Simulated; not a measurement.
Reaction (formal exchange of groups at the Si–C bond): `[SiH3]C[SiH]1[AlH][SiH2]1` + `C#CC` → `C#CC[SiH3]` + `C[SiH]1[AlH][SiH2]1`

Program: an electronic-structure code. Geometries: PBE0-D4/def2-TZVP. ΔE: electronic, gas phase. CBS: MP2 limit from def2 TZ/QZ plus the TZ coupled-cluster correction, frozen cores. This one scheme is used for every species. Functionals use def2-TZVPP. B3LYP here is the variant with VWN-RPA as its local correlation; programs differ in this. One conformer a species, not always the lowest.

`[SiH3]C[SiH]1[AlH][SiH2]1`:

```xyz
14

Si    0.361   -0.839   -2.233
C    -0.094   -1.441   -0.517
Si    0.277   -0.155    0.802
Al   -0.230    0.670    3.001
Si   -0.504    2.026    1.018
H    -0.450    0.357   -2.582
H     0.115   -1.893   -3.255
H     1.801   -0.467   -2.276
H    -1.161   -1.683   -0.489
H     0.459   -2.356   -0.283
H     1.763    0.035    0.945
H    -0.323    0.498    4.576
H    -0.013    3.275    0.371
H    -2.000    1.973    0.922
```

`C#CC`:

```xyz
7

C    -0.896    1.439   -0.130
C    -0.264    0.424   -0.038
C     0.500   -0.804    0.072
H    -1.456    2.340   -0.211
H     1.222   -0.888   -0.743
H     1.050   -0.836    1.016
H    -0.157   -1.676    0.034
```

`C#CC[SiH3]`:

```xyz
10

C     0.860    0.826   -2.051
C     0.829    0.382   -0.935
C     0.726   -0.151    0.404
Si   -1.086   -0.373    0.903
H     0.903    1.219   -3.039
H     1.232   -1.119    0.474
H     1.210    0.517    1.124
H    -1.750   -1.316   -0.031
H    -1.779    0.938    0.866
H    -1.146   -0.923    2.284
```

`C[SiH]1[AlH][SiH2]1`:

Z-matrix (Å, degrees):
```
C
Si 1 1.878
H 1 1.092 2 110.4
H 1 1.092 2 110.4 3 120.2
H 1 1.091 2 110.3 3 -119.9
Al 2 2.398 1 145.3 3 169.0
Si 2 2.328 1 131.3 3 70.2
H 2 1.506 1 111.3 3 -58.8
H 6 1.588 2 152.4 1 59.5
H 7 1.500 2 107.4 1 49.3
H 7 1.491 2 128.9 1 -84.4
```

(1) Is it downhill or uphill in electronic energy at CCSD(T)/CBS, and by how much? (An estimate is asked.)

(2) What do these levels give: B3LYP-D4, PBE, r2SCAN, B3LYP, MP2/def2-TZVPP, CCSD(T)/def2-TZVPP? (Estimate.)

Largest T1 diagnostic among the species: 0.014.

Results:

(1) The program gave: Uphill: ΔE = +0.12 eV.

(2) Computed: B3LYP-D4 0.10, PBE 0.08, r2SCAN 0.09, B3LYP 0.06, MP2/def2-TZVPP 0.12, CCSD(T)/def2-TZVPP 0.12 eV.

In def2-TZVPP, CCSD(T) changes the Hartree–Fock value by +0.05 eV (the triples alone add +0.01 eV) and MP2 changes it by +0.05 eV. The D4 term adds +0.04 eV with B3LYP and +0.03 eV with PBE0; it sums over pairs of atoms, weighted by their polarisabilities, and B3LYP, whose exchange is more repulsive, gets the larger term.

Wall times of runs on species here (7 to 14 atoms): PBE0-D4/def2-TZVPP single point (4 runs), 0.75 to 6 s each; B3LYP-D4/def2-TZVPP single point (4 runs), 0.95 to 9 s each; PBE0-D4/def2-TZVP relaxation (4 runs), 4.9 s to 1.7 min each; PBE0-D4/def2-TZVP vibrational analysis (3 runs), 21 s to 3.9 min each; CCSD(T)/def2-TZVPP single point (4 runs), 7 s to 9.8 min each. They ran on 2 to 4 threads of various AMD EPYC, Arm Neoverse and Intel Xeon processors. The hosts were shared, so the times are rough. The program was a development build.
